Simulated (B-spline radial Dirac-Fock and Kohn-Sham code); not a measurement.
**The L2-M45M45 Auger spectrum of Fr²¹⁺**

System: Fr²¹⁺ in the configuration [Kr] 4d10 4f14 5s2 5p4.

The computed values come from a radial atomic solver: Dirac-Fock ΔSCF + Breit + QED. The two-hole levels come from diagonalising the Coulomb interaction among the jj configurations; intensities are independent-particle Coulomb rates. Kinetic energies are from the vacuum level. Correlation energy is missing from these numbers. Open outer shells are spectators and are not coupled to the holes.

```csv
kinetic energy (eV),J,leading jj holes (weight),leading LS term (weight)
11007.1,0,M4M4 (1.00),³P0 (0.53)
11035.6,2,M4M4 (1.00),³F2 (0.63)
11160.5,4,M4M5 (1.00),¹G4 (0.84)
11161.7,1,M4M5 (1.00),³P1 (1.00)
11167.0,2,M4M5 (1.00),³P2 (0.51)
11178.6,3,M4M5 (1.00),³F3 (1.00)
11277.7,0,M5M5 (1.00),¹S0 (0.53)
11301.7,2,M5M5 (1.00),¹D2 (0.49)
11311.9,4,M5M5 (1.00),³F4 (0.84)
```

The intensity is shared as follows: 11160.5 eV 67.7 %, 11035.6 eV 17.3 %, 11178.6 eV 8.4 %, 11007.1 eV 2.0 %, 11301.7 eV 1.6 %, 11167.0 eV 1.3 %, 11161.7 eV 1.1 %, 11311.9 eV 0.5 %, 11277.7 eV 0.2 %.

The strongest line, by its leading LS label ¹G4, lies at 11160.5 eV. The mean weight of the leading component is 1.00 in jj and 0.71 in LS coupling, so jj labels describe these levels better.
